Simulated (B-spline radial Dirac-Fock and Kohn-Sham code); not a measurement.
Method: Dirac-Fock ΔSCF + Breit + QED. Computed with a radial atomic solver. The model has no electron correlation.

**Question.** Identify the element and charge state from the binding energies below (tabulated ground configuration; the least bound level is included).

| level | binding energy (eV) |
| --- | --- |
| 1s | 68390.3 |
| 2s | 14241.5 |
| 2p3/2 | 12532.0 |
| 3s | 5250.1 |
| 3p1/2 | 5031.8 |
| 3p3/2 | 4744.3 |
| 3d | 4401.1 |

**Answer.** Hf⁴⁹⁺: Z = 72 with 23 electrons, [Ar] 3d5. The hydrogen-like estimate √(E/Ry) = 70.9 for the K level lies 1.1 below Z (screening lowers it, relativity raises it); the outermost level, at 4401.1 eV, fixes the charge.

**Question.** An atom or ion in its tabulated ground configuration has these computed binding energies (the last is its least bound level). Which is it?

| level | binding energy (eV) |
| --- | --- |
| K | 182937.4 |
| L2 | 40256.7 |
| M1 | 14820.1 |
| M2 | 14350.0 |
| M5 | 10936.3 |
| N1 | 7245.4 |
| N2,3 | 6500.7 |

**Answer.** Mt⁷⁷⁺: Z = 109 with 32 electrons, [Ar] 3d10 4s2 4p2. The hydrogen-like estimate √(E/Ry) = 116.0 for the K level lies 7.0 above Z (screening lowers it, relativity raises it); the outermost level, at 6500.7 eV, fixes the charge.

**Question.** An atom or ion in its tabulated ground configuration has these computed binding energies (the last is its least bound level). Which is it?

```csv
level,binding energy (eV)
2s,9046.9
3s,2540.1
3p3/2,2201.5
3d3/2,1871.9
4p1/2,894.4
4p3/2,856.4
4d,723.0
```

**Answer.** Gd²²⁺: Z = 64 with 42 electrons, [Kr] 4d6.

**Question.** An atom or ion in its tabulated ground configuration has these computed binding energies (the last is its least bound level). Which is it?

```csv
level,binding energy (eV)
K,14590.5
L1,3241.0
"L2,3",3122.9
```

**Answer.** Se²⁸⁺: Z = 34 with 6 electrons, [He] 2s2 2p2. The hydrogen-like estimate √(E/Ry) = 32.7 for the K level lies 1.3 below Z; the outermost level, at 3122.9 eV, fixes the charge.

**Question.** An atom or ion in its tabulated ground configuration has these computed binding energies (the last is its least bound level). Which is it?

| level | binding energy (eV) |
| --- | --- |
| K | 27942.3 |
| L1 | 5226.0 |
| L2 | 4937.5 |
| L3 | 4745.3 |
| M2 | 1678.0 |
| M3 | 1636.2 |
| M4,5 | 1470.6 |

**Answer.** Cd²⁷⁺: Z = 48 with 21 electrons, [Ar] 3d3. The hydrogen-like estimate √(E/Ry) = 45.3 for the K level lies 2.7 below Z (screening lowers it, relativity raises it); the outermost level, at 1470.6 eV, fixes the charge.
